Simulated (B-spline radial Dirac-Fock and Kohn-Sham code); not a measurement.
# Compton profile of Cm⁷⁰⁺

System: the Cm⁷⁰⁺ ion, [Ar] 3d8.

Method: the impulse approximation on Dirac-Fock orbitals of the configuration average with a finite nucleus. Computed with an atomic code on a B-spline grid. pz is in atomic units of momentum; subshell profiles are per electron, for a selection of subshells; open shells are spread over both j values by their weights.

```tsv
pz	J total	J 1s1/2	J 3p1/2	J 3d5/2
0	0.6257	0.00693	0.0306	0.0226
0.98	0.6242	0.00693	0.0306	0.0226
1.4	0.6226	0.00693	0.0306	0.0226
2.1	0.6188	0.00693	0.0306	0.0226
3.1	0.6107	0.00692	0.0305	0.0226
4.5	0.5940	0.00690	0.0301	0.0226
6.6	0.5578	0.00686	0.0288	0.0225
9.6	0.4869	0.00678	0.0247	0.0218
14	0.3671	0.00662	0.0156	0.0188
21	0.2139	0.00625	0.00460	0.0108
30	0.1105	0.00564	0.00129	0.00372
44	0.04594	0.00455	0.00111	0.000584
65	0.01658	0.00304	0.000493	4.63e-05
94	0.006111	0.00163	0.000126	2.78e-06
140	0.001917	0.000627	2.21e-05	< 1e-6
```

J(0) = 0.6257. The 3p3/2 subshell gives the largest part, 22 %.

Mean momentum ⟨p⟩ by subshell (a.u.): 1s1/2 121, 2s1/2 43.2, 2p1/2 55.7, 2p3/2 43.7, 3s1/2 22.0, 3p1/2 26.1, 3p3/2 22.6, 3d3/2 26.9, 3d5/2 25.9.
